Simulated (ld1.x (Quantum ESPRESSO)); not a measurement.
**LDA (PZ) TM dataset for At (Z = 85), scalar-relativistic all-electron reference.**

The input file (ld1.x (Quantum ESPRESSO) 7.5):

```
&input
   title='At', zed=85., rel=1, dft='PZ', iswitch=3,
   config='[Xe] 4f14 5d10 5f-2 6s2 6p5',
   nld=4, rlderiv=2.35, eminld=-5.0, emaxld=5.0, deld=0.02
 /
 &inputp
   pseudotype=2, tm=.true., lloc=-1, rcloc=1.10,
   nlcc=.false.,
   file_pseudopw='At.UPF', file_wfcaegen='ae.wfc', file_wfcncgen='nc.wfc', file_beta='beta', file_chi='chi'
 /
4
6S  1  0   2.00   0.00  1.55  1.55  0.0
6P  2  1   5.00   0.00  2.15  2.15  0.0
5D  3  2  10.00   0.00  1.10  1.10  0.0
5F  4  3  -2.00  -0.20  1.65  1.65  0.0
 &test
   configts(1)='5d10 6s2 6p5'
 /
```

Command:

```bash
ld1.x < At.in > At.out
```

Output (shortened: banner, matrices, multipoles, cross overlaps and the repeated all-electron block are left out):

```
Program LD1 v.7.5
     --------------------------- All-electron run ----------------------------

     At
     scalar relativistic calculation

     atomic number is 85.00
     dft =PZ   lsd =0 sic =0 latt =0  beta=0.20 tr2=1.0E-14
     Exchange-correlation= PZ
                           (   1   1   0   0   0   0   0)
     mesh =1285 r(mesh) = 100.21809 a.u. xmin = -7.00 dx = 0.01250
     1 Ry =  13.60569312 eV, c = 137.03599908

     n l     nl                  e(Ry)          e(Ha)          e(eV)
     1 0     1S 1( 2.00)     -7046.3846     -3523.1923    -95870.9470
     2 0     2S 1( 2.00)     -1277.5264      -638.7632    -17381.6319
     2 1     2P 1( 6.00)     -1086.5994      -543.2997    -14783.9384
     3 0     3S 1( 2.00)      -311.6756      -155.8378     -4240.5624
     3 1     3P 1( 6.00)      -257.5354      -128.7677     -3503.9471
     4 0     4S 1( 2.00)       -73.3487       -36.6743      -997.9593
     4 1     4P 1( 6.00)       -55.6203       -27.8102      -756.7533
     3 2     3D 1(10.00)      -204.8528      -102.4264     -2787.1641
     5 0     5S 1( 2.00)       -13.7244        -6.8622      -186.7305
     5 1     5P 1( 6.00)        -8.5923        -4.2962      -116.9044
     4 2     4D 1(10.00)       -35.9057       -17.9528      -488.5219
     4 3     4F 1(14.00)       -14.3215        -7.1608      -194.8542
     5 2     5D 1(10.00)        -2.9204        -1.4602       -39.7343
     6 0     6S 1( 2.00)        -1.4452        -0.7226       -19.6632
     6 1     6P 1( 5.00)        -0.5038        -0.2519        -6.8543

     final scf error:  4.0E-15 reached in  28 iterations

     Etot =  -45711.929594 Ry,  -22855.964797 Ha, -621942.486114 eV

     Ekin =   52245.884097 Ry,   26122.942049 Ha,  710841.465964 eV
     Encl = -114594.920005 Ry,  -57297.460003 Ha,-1559143.315043 eV
     Eh   =   17435.586955 Ry,    8717.793477 Ha,  237223.245526 eV
     Exc  =    -798.480641 Ry,    -399.240320 Ha,  -10863.882561 eV

     normalization and overlap integrals

     s(1S/1S) =  1.000000  <r> =   0.0153  <r2> =    0.0003  r(max) =   0.0093
     s(2S/2S) =  1.000000  <r> =   0.0643  <r2> =    0.0049  r(max) =   0.0541
     s(2P/2P) =  1.000000  <r> =   0.0588  <r2> =    0.0042  r(max) =   0.0454
     s(3S/3S) =  1.000000  <r> =   0.1660  <r2> =    0.0315  r(max) =   0.1526
     s(3P/3P) =  1.000000  <r> =   0.1686  <r2> =    0.0330  r(max) =   0.1545
     s(4S/4S) =  1.000000  <r> =   0.3634  <r2> =    0.1490  r(max) =   0.3438
     s(4P/4P) =  1.000000  <r> =   0.3887  <r2> =    0.1716  r(max) =   0.3660
     s(3D/3D) =  1.000000  <r> =   0.1529  <r2> =    0.0273  r(max) =   0.1249
     s(5S/5S) =  1.000000  <r> =   0.7878  <r2> =    0.6946  r(max) =   0.7370
     s(5P/5P) =  1.000000  <r> =   0.8947  <r2> =    0.9009  r(max) =   0.8145
     s(4D/4D) =  1.000000  <r> =   0.4066  <r2> =    0.1906  r(max) =   0.3706
     s(4F/4F) =  1.000000  <r> =   0.4178  <r2> =    0.2072  r(max) =   0.3270
     s(5D/5D) =  1.000000  <r> =   1.1235  <r2> =    1.4504  r(max) =   0.9703
     s(6S/6S) =  1.000000  <r> =   1.9474  <r2> =    4.2769  r(max) =   1.7029
     s(6P/6P) =  1.000000  <r> =   2.6292  <r2> =    7.9520  r(max) =   2.1594

     ------------------------ End of All-electron run ------------------------

     --------------------- Generating NC pseudopotential ---------------------

      Generating local potential from pseudized AE potential:
      Matching radius rcloc =   1.1000

      Local pseudo, rcloc= 1.113 Estimated cut-off energy=    20.18 Ry

      Wfc   6S  rcut= 1.541  Using Troullier-Martins method

      Wfc   6P  rcut= 2.133  Using Troullier-Martins method

      Wfc   5D  rcut= 1.113  Using Troullier-Martins method

      Wfc   5F  rcut= 1.661  Using Troullier-Martins method

     ------------------- End of pseudopotential generation -------------------

     Computing logarithmic derivative in   2.34226
     Computing logarithmic derivative in   2.34226
     Computing the partial wave expansion
     R is outside the sphere for l=    0 j= 0.00
     R is outside the sphere for l=    1 j= 0.00
     R is outside the sphere for l=    2 j= 0.00
     R is outside the sphere for l=    3 j= 0.00

     ---------------------- Testing the pseudopotential ----------------------

     At
     scalar relativistic calculation

     atomic number is 85.00   valence charge is 17.00
     dft =PZ   lsd =0 sic =0 latt =0  beta=0.20 tr2=1.0E-14
     mesh =1285 r(mesh) = 100.21809 xmin = -7.00 dx = 0.01250

     n l     nl             e AE (Ry)        e PS (Ry)    De AE-PS (Ry)
     3 2     5D   1(10.00)       -2.92042       -2.92045        0.00003
     1 0     6S   1( 2.00)       -1.44522       -1.44522        0.00000
     2 1     6P   1( 5.00)       -0.50378       -0.50378        0.00000

     eps = 1.4E-17  iter =  6

     Etot =  -45711.929594 Ry,  -22855.964797 Ha, -621942.486114 eV
     Etotps =  -190.476154 Ry,     -95.238077 Ha,   -2591.560096 eV

     Ekin =      96.146694 Ry,      48.073347 Ha,    1308.142408 eV
     Encl =    -455.398961 Ry,    -227.699480 Ha,   -6196.018509 eV
     Ehrt =     161.756660 Ry,      80.878330 Ha,    2200.811477 eV
     Ecxc =     -18.935190 Ry,      -9.467595 Ha,    -257.626388 eV
     Epseu=      25.954644 Ry,      12.977322 Ha,     353.130916 eV

     ---------------------- End of pseudopotential test ----------------------
```

Note: ghost states, extra bound levels that the all-electron valence spectrum of the same l lacks: s at -334.1 eV, p at -180.9 eV. A true bound ghost makes a file unfit for plane-wave use.

Generation and configuration tests took about 2.2 s on one core of a shared server CPU.

Transferability test of the new file with ld1.x, input:

```
&input
   title='At', zed=85., rel=1, dft='PZ', iswitch=2,
   config='[Xe] 4f14 5d10 5f-2 6s2 6p5'
 /
 &test
   file_pseudo='At.UPF', nconf=10,
   configts(1)='5d10 6s2 6p5',
   configts(2)='5d10 6s2 6p4',
   configts(3)='5d10 6s2 6p3',
   configts(4)='5d10 6s2 6p2',
   configts(5)='5d10 6s1 6p6',
   configts(6)='5d10 6s2 6p5.3',
   configts(7)='5d10 6s1 6p5',
   configts(8)='5d10 6s2 6p4.5',
   configts(9)='5d10 6s2 6p5', lsdts(9)=1,
   configts(10)='5d10 6s2 6p4', lsdts(10)=1
 /
```

```bash
ld1.x < At.test.in > At.test.out
```

Pseudopotential blocks of its output, shortened (energy terms left out):

```
     ---------------------- Testing the pseudopotential ----------------------

     n l     nl             e AE (Ry)        e PS (Ry)    De AE-PS (Ry)
     3 2     5D   1(10.00)       -2.92042       -2.92045        0.00003
     1 0     6S   1( 2.00)       -1.44522       -1.44522        0.00000
     2 1     6P   1( 5.00)       -0.50378       -0.50378        0.00000

     eps = 3.0E-16  iter =  6

     Etot =  -45711.929594 Ry,  -22855.964797 Ha, -621942.486113 eV
     Etotps =  -190.476154 Ry,     -95.238077 Ha,   -2591.560097 eV

     ---------------------- End of pseudopotential test ----------------------

          ---------------------- Testing the pseudopotential ----------------------

     n l     nl             e AE (Ry)        e PS (Ry)    De AE-PS (Ry)
     3 2     5D   1(10.00)       -3.58026       -3.57505       -0.00521  !
     1 0     6S   1( 2.00)       -2.07150       -2.07014       -0.00137
     2 1     6P   1( 4.00)       -1.08031       -1.07973       -0.00059

     eps = 6.9E-15  iter = 10

     Etot =  -45711.143738 Ry,  -22855.571869 Ha, -621931.793998 eV
     Etotps =  -189.690153 Ry,     -94.845076 Ha,   -2580.866004 eV
     dEtot_ae =       0.785856 Ry
     dEtot_ps =       0.786001 Ry,   Delta E=      -0.000145 Ry

     ---------------------- End of pseudopotential test ----------------------

          ---------------------- Testing the pseudopotential ----------------------

     n l     nl             e AE (Ry)        e PS (Ry)    De AE-PS (Ry)
     3 2     5D   1(10.00)       -4.32144       -4.30842       -0.01301  !
     1 0     6S   1( 2.00)       -2.76349       -2.76006       -0.00343
     2 1     6P   1( 3.00)       -1.71722       -1.71566       -0.00157

     eps = 4.7E-15  iter = 12

     Etot =  -45709.750058 Ry,  -22854.875029 Ha, -621912.832014 eV
     Etotps =  -188.296817 Ry,     -94.148409 Ha,   -2561.908715 eV
     dEtot_ae =       2.179536 Ry
     dEtot_ps =       2.179336 Ry,   Delta E=       0.000200 Ry

     ---------------------- End of pseudopotential test ----------------------

          ---------------------- Testing the pseudopotential ----------------------

     n l     nl             e AE (Ry)        e PS (Ry)    De AE-PS (Ry)
     3 2     5D   1(10.00)       -5.12820       -5.10517       -0.02304  !
     1 0     6S   1( 2.00)       -3.50630       -3.50029       -0.00601  !
     2 1     6P   1( 2.00)       -2.40121       -2.39845       -0.00276

     eps = 7.1E-15  iter = 10

     Etot =  -45707.695408 Ry,  -22853.847704 Ha, -621884.877079 eV
     Etotps =  -186.243269 Ry,     -93.121635 Ha,   -2533.968765 eV
     dEtot_ae =       4.234186 Ry
     dEtot_ps =       4.232885 Ry,   Delta E=       0.001301 Ry

     ---------------------- End of pseudopotential test ----------------------

          ---------------------- Testing the pseudopotential ----------------------

     n l     nl             e AE (Ry)        e PS (Ry)    De AE-PS (Ry)
     3 2     5D   1(10.00)       -3.03354       -3.03683        0.00329
     1 0     6S   1( 1.00)       -1.51547       -1.51513       -0.00034
     2 1     6P   1( 6.00)       -0.54854       -0.54791       -0.00063

     eps = 9.4E-15  iter = 15

     Etot =  -45710.975441 Ry,  -22855.487721 Ha, -621929.504207 eV
     Etotps =  -189.521737 Ry,     -94.760868 Ha,   -2578.574589 eV
     dEtot_ae =       0.954153 Ry
     dEtot_ps =       0.954417 Ry,   Delta E=      -0.000265 Ry

     ---------------------- End of pseudopotential test ----------------------

          ---------------------- Testing the pseudopotential ----------------------

     n l     nl             e AE (Ry)        e PS (Ry)    De AE-PS (Ry)
     3 2     5D   1(10.00)       -2.74222       -2.74329        0.00107
     1 0     6S   1( 2.00)       -1.27385       -1.27411        0.00026
     2 1     6P   1( 5.30)       -0.34578       -0.34587        0.00009

     eps = 9.9E-15  iter =  7

     Etot =  -45712.056765 Ry,  -22856.028382 Ha, -621944.216363 eV
     Etotps =  -190.603400 Ry,     -95.301700 Ha,   -2593.291369 eV
     dEtot_ae =      -0.127171 Ry
     dEtot_ps =      -0.127246 Ry,   Delta E=       0.000075 Ry

     ---------------------- End of pseudopotential test ----------------------

          ---------------------- Testing the pseudopotential ----------------------

     n l     nl             e AE (Ry)        e PS (Ry)    De AE-PS (Ry)
     3 2     5D   1(10.00)       -3.69730       -3.69515       -0.00215
     1 0     6S   1( 1.00)       -2.14586       -2.14386       -0.00200
     2 1     6P   1( 5.00)       -1.13178       -1.13027       -0.00151

     eps = 2.4E-15  iter = 21

     Etot =  -45710.141165 Ry,  -22855.070583 Ha, -621918.153301 eV
     Etotps =  -188.688104 Ry,     -94.344052 Ha,   -2567.232433 eV
     dEtot_ae =       1.788429 Ry
     dEtot_ps =       1.788050 Ry,   Delta E=       0.000378 Ry

     ---------------------- End of pseudopotential test ----------------------

          ---------------------- Testing the pseudopotential ----------------------

     n l     nl             e AE (Ry)        e PS (Ry)    De AE-PS (Ry)
     3 2     5D   1(10.00)       -3.23879       -3.23654       -0.00226
     1 0     6S   1( 2.00)       -1.74884       -1.74825       -0.00059
     2 1     6P   1( 4.50)       -0.78337       -0.78313       -0.00024

     eps = 3.4E-15  iter =  9

     Etot =  -45711.608748 Ry,  -22855.804374 Ha, -621938.120781 eV
     Etotps =  -190.155208 Ry,     -95.077604 Ha,   -2587.193404 eV
     dEtot_ae =       0.320846 Ry
     dEtot_ps =       0.320946 Ry,   Delta E=      -0.000100 Ry

     ---------------------- End of pseudopotential test ----------------------

          ---------------------- Testing the pseudopotential ----------------------

     n l     nl             e AE (Ry)        e PS (Ry)    De AE-PS (Ry)
     3 2     5D   1( 5.00)       -2.92360       -2.92441        0.00081
     1 0     6S   1( 1.00)       -1.45939       -1.46018        0.00079
     2 1     6P   1( 3.00)       -0.51883       -0.51922        0.00039
     3 2     5D   2( 5.00)       -2.91509       -2.91423       -0.00086
     1 0     6S   2( 1.00)       -1.42856       -1.42765       -0.00092
     2 1     6P   2( 2.00)       -0.48638       -0.48591       -0.00048

     eps = 8.8E-15  iter = 11

     Etot =  -45711.937689 Ry,  -22855.968844 Ha, -621942.596252 eV
     Etotps =  -190.484473 Ry,     -95.242236 Ha,   -2591.673283 eV
     dEtot_ae =      -0.008095 Ry
     dEtot_ps =      -0.008319 Ry,   Delta E=       0.000224 Ry

     ---------------------- End of pseudopotential test ----------------------

          ---------------------- Testing the pseudopotential ----------------------

     n l     nl             e AE (Ry)        e PS (Ry)    De AE-PS (Ry)
     3 2     5D   1( 5.00)       -3.58589       -3.58242       -0.00347
     1 0     6S   1( 1.00)       -2.10127       -2.10155        0.00028
     2 1     6P   1( 3.00)       -1.11289       -1.11316        0.00027
     3 2     5D   2( 5.00)       -3.56658       -3.55914       -0.00744  !
     1 0     6S   2( 1.00)       -2.03140       -2.02779       -0.00360
     2 1     6P   2( 1.00)       -1.03695       -1.03509       -0.00185

     eps = 6.0E-15  iter = 11

     Etot =  -45711.181323 Ry,  -22855.590662 Ha, -621932.305376 eV
     Etotps =  -189.728822 Ry,     -94.864411 Ha,   -2581.392125 eV
     dEtot_ae =       0.748270 Ry
     dEtot_ps =       0.747332 Ry,   Delta E=       0.000938 Ry

     ---------------------- End of pseudopotential test ----------------------
```
